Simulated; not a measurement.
All-electron atom: the bohrium ion Bh+ in [Rn] 5f14 6d2 7s2 7p2 (not the ground configuration).

All-electron calculation, scalar-relativistic Kohn-Sham, BLYP, spin-polarised, spherical densities, finite nucleus; open shells are filled with parallel spins first (spin-orbit coupling, left out, can overturn this in heavy ions); Fermi nuclear charge, rms radius 5.97 fm (estimated from 0.836 A^(1/3) + 0.57 fm). Program: a radial shooting solver on a logarithmic mesh with Libxc functionals.

Energy parts (eV):
part                       energy
total                 -1128742.79
kinetic                1439643.27
electron-nucleus      -2957782.18
Hartree                 406431.05
exchange-correlation    -17034.94

Orbitals (lengths in bohr, moments of r in powers of bohr; <r^-3> diverges for s and p1/2; r(90%) holds 90 % of the orbital's charge):
orbital  occ.  eigenvalue (eV)      <r^2>  r(90%)  <r^-3>
1s up       1        -169893.3  0.0001649  0.0202       -
1s down     1        -169893.3  0.0001649  0.0202       -
2s up       1        -33836.78   0.002412  0.0707       -
2s down     1        -33836.71   0.002412  0.0707       -
2p up       3        -26230.78   0.002397  0.0725   93260
2p down     3        -26230.71   0.002397  0.0725   93260
3s up       1        -8957.477    0.01559   0.172       -
3s down     1        -8957.449    0.01559   0.172       -
3p up       3        -6912.850    0.01808   0.187   24060
3p down     3        -6912.820    0.01808   0.187   24060
3d up       5        -5545.977    0.01533   0.177    2257
3d down     5        -5545.930    0.01533   0.177    2257
4s up       1        -2497.307    0.06996   0.356       -
4s down     1        -2497.246    0.06996   0.356       -
4p up       3        -1834.229    0.08631   0.397    6833
4p down     3        -1834.173    0.08631   0.397    6833
4d up       5        -1313.487    0.09307   0.419   600.5
4d down     5        -1313.422    0.09307   0.419   600.5
4f up       7        -811.4493    0.08547   0.415   140.4
4f down     7        -811.3871    0.08546   0.415   140.4
5s up       1        -624.9640     0.2756   0.698       -
5s down     1        -624.8197     0.2756   0.698       -
5p up       3        -407.4812     0.3640   0.807    1875
5p down     3        -407.3541     0.3640   0.807    1875
5d up       5        -222.5665     0.4777   0.938   142.2
5d down     5        -222.4322     0.4773   0.938   142.2
6s up       1        -114.6929      1.229    1.48       -
6s down     1        -114.0812      1.223    1.48       -
6p up       3         -60.5125      1.935    1.88   330.1
6p down     3         -59.4765      1.920    1.87   334.5
5f up       7         -53.2189     0.8089    1.27   21.56
5f down     7         -52.9076     0.8018    1.27   21.68
7s up       1         -19.1643      7.176    3.62       -
6d up       2         -18.8026      4.185    2.86   13.85
7s down     1         -17.6702      7.266    3.66       -
6d down     0         -17.3644      4.170    2.85   14.09
7p up       2          -9.6494      13.56    5.02   39.78
7p down     0          -8.4325      14.62    5.25   36.34

The highest occupied level is 7p up at -9.649 eV. The configuration is held as typed, so some empty levels lie below it. Spin moment in Bohr magnetons: 4. The density falls to 0.001 e/bohr^3 at r = 4.91 bohr. The electron density at the nucleus is 2.568e+07 e/bohr^3 (large components only).

Cost: the calculation behind this took 0.49 s (wall time) on one thread (processor not recorded).
